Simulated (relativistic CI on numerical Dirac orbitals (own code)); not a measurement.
Line list: Forbidden lines, Cm XLI

Calculated at this level of theory: Dirac-Coulomb-Breit CI, KLI orbitals optimised for each configuration, model QED (radiative potential, 1s self-energy scaled to tabulated hydrogen-like ionisation energies), unscaled Slater integrals (own radial code, finite nucleus).

Configuration list (outside the closed core [Ar] 3d10): 4s2 4p6 4d10 4f10, 4s2 4p6 4d9 4f11, 4s2 4p6 4d10 4f9 5s, 4s2 4p6 4d8 4f12, 4s2 4p6 4d10 4f8 5s2, 4s2 4p6 4d10 4f9 5p, 4s2 4p5 4d10 4f11, 4s2 4p6 4d10 4f8 5s 5p, 4s2 4p6 4d9 4f10 5s, 4s 4p6 4d10 4f11, 4s2 4p4 4d10 4f12, 4s2 4p5 4d9 4f12, 4p6 4d10 4f12, 4s 4p6 4d9 4f12, 4p6 4d10 4f11 5s, 4p6 4d10 4f11 5p. Levels of other configurations are missing.

```
λ vac (nm)                       Lower                        Upper  Type   A (s⁻¹)  log gf
    51.281  4s2 4p6 4d10 4f10 5I_8 [1]  4s2 4p6 4d10 4f10 3I_7 [18]    M1  5.48e+03   -5.49
    55.510  4s2 4p6 4d10 4f10 5I_8 [1]  4s2 4p6 4d10 4f10 3L_9 [16]    M1  4.98e+03   -5.36
    56.084  4s2 4p6 4d10 4f10 3H_6 [4]  4s2 4p6 4d10 4f10 1K_7 [31]    M1  2.96e+03   -5.68
    56.592  4s2 4p6 4d10 4f10 3F_4 [5]  4s2 4p6 4d10 4f10 1G_4 [35]    M1  1.86e+04   -5.10
    57.472  4s2 4p6 4d10 4f10 3G_5 [2]  4s2 4p6 4d10 4f10 3I_5 [24]    M1  1.20e+04   -5.18
    59.465  4s2 4p6 4d10 4f10 3G_5 [2]  4s2 4p6 4d10 4f10 1I_6 [23]    M1  2.18e+03   -5.82
    63.500  4s2 4p6 4d10 4f10 3H_6 [4]  4s2 4p6 4d10 4f10 3I_6 [27]    M1  2.04e+04   -4.79
    68.078  4s2 4p6 4d10 4f10 5I_8 [1]   4s2 4p6 4d10 4f10 5I_8 [9]    M1  3.96e+04   -4.33
    69.866  4s2 4p6 4d10 4f10 5I_7 [7]  4s2 4p6 4d10 4f10 1K_7 [31]    M1  3.15e+03   -5.46
    70.856  4s2 4p6 4d10 4f10 5I_7 [7]  4s2 4p6 4d10 4f10 5I_6 [30]    M1  9.77e+04   -4.02
    72.329  4s2 4p6 4d10 4f10 3H_6 [4]  4s2 4p6 4d10 4f10 1I_6 [23]    M1  3.04e+03   -5.51
    74.706  4s2 4p6 4d10 4f10 3F_4 [6]  4s2 4p6 4d10 4f10 3H_4 [26]    M1  7.10e+03   -5.27
    78.207  4s2 4p6 4d10 4f10 1D_2 [8]  4s2 4p6 4d10 4f10 3F_2 [33]    M1  1.57e+04   -5.14
    79.002  4s2 4p6 4d10 4f10 3F_4 [6]  4s2 4p6 4d10 4f10 5D_3 [25]    M1  1.86e+04   -4.91
    80.282  4s2 4p6 4d10 4f10 1D_2 [8]  4s2 4p6 4d10 4f10 3P_1 [32]    M1  3.00e+04   -5.06
    83.073  4s2 4p6 4d10 4f10 3D_2 [3]  4s2 4p6 4d10 4f10 3F_2 [15]    M1  2.96e+04   -4.81
    84.367  4s2 4p6 4d10 4f10 3G_5 [2]  4s2 4p6 4d10 4f10 5G_6 [12]    M1  9.31e+03   -4.89
    85.418  4s2 4p6 4d10 4f10 3D_2 [3]  4s2 4p6 4d10 4f10 3D_1 [14]    M1  3.70e+04   -4.92
    86.054  4s2 4p6 4d10 4f10 3D_2 [3]  4s2 4p6 4d10 4f10 5F_3 [13]    M1  1.78e+04   -4.86
    86.941  4s2 4p6 4d10 4f10 5I_8 [1]   4s2 4p6 4d10 4f10 5I_7 [7]    M1  5.44e+04   -4.03
    86.970  4s2 4p6 4d10 4f10 3G_5 [2]  4s2 4p6 4d10 4f10 3G_4 [11]    M1  4.31e+04   -4.36
    90.320  4s2 4p6 4d10 4f10 3G_5 [2]  4s2 4p6 4d10 4f10 5F_5 [10]    M1  1.91e+04   -4.59
    91.436  4s2 4p6 4d10 4f10 3F_4 [5]  4s2 4p6 4d10 4f10 3F_3 [19]    M1  2.35e+04   -4.69
    91.636  4s2 4p6 4d10 4f10 3H_6 [4]  4s2 4p6 4d10 4f10 5G_5 [17]    M1  2.14e+04   -4.53
    98.319  4s2 4p6 4d10 4f10 3F_4 [6]  4s2 4p6 4d10 4f10 5D_4 [20]    M1  1.96e+04   -4.59
    98.378  4s2 4p6 4d10 4f10 3F_4 [6]  4s2 4p6 4d10 4f10 3F_3 [19]    M1  9.75e+03   -5.00
    104.93  4s2 4p6 4d10 4f10 3F_4 [5]  4s2 4p6 4d10 4f10 5G_5 [17]    M1  5.48e+03   -5.00
    112.84  4s2 4p6 4d10 4f10 3H_6 [4]  4s2 4p6 4d10 4f10 5G_6 [12]    M1  5.44e+03   -4.87
    123.75  4s2 4p6 4d10 4f10 3H_6 [4]  4s2 4p6 4d10 4f10 5F_5 [10]    M1  9.02e+03   -4.64
    124.41  4s2 4p6 4d10 4f10 3F_4 [5]  4s2 4p6 4d10 4f10 5F_3 [13]    M1  7.72e+03   -4.90
```

Terms are leading LS components. Brackets give the number of a level in order of energy, since labels repeat. The list gives strong lines, with weight on those to low levels, among the lowest 400 of 9825 levels, so that lines to higher ones, which can be the strongest, are missing. Levels whose partners in the same complex of configurations lie outside the list can be far off, and so can their lines. Rates are taken at the computed energies, electric ones in the length gauge.

At this charge energies of transitions that change n are usually good to better than 1 %, and those within a shell (Δn = 0) to a few per cent. Terms inside the open d or f shell come out 10 to 20 % too wide with unscaled integrals.

LS names give the leading component of a level, which can be under half, so a name can repeat, a term be missing and a line seem to break the LS rules.

The calculation behind this took 13 s on one thread (processor not recorded).
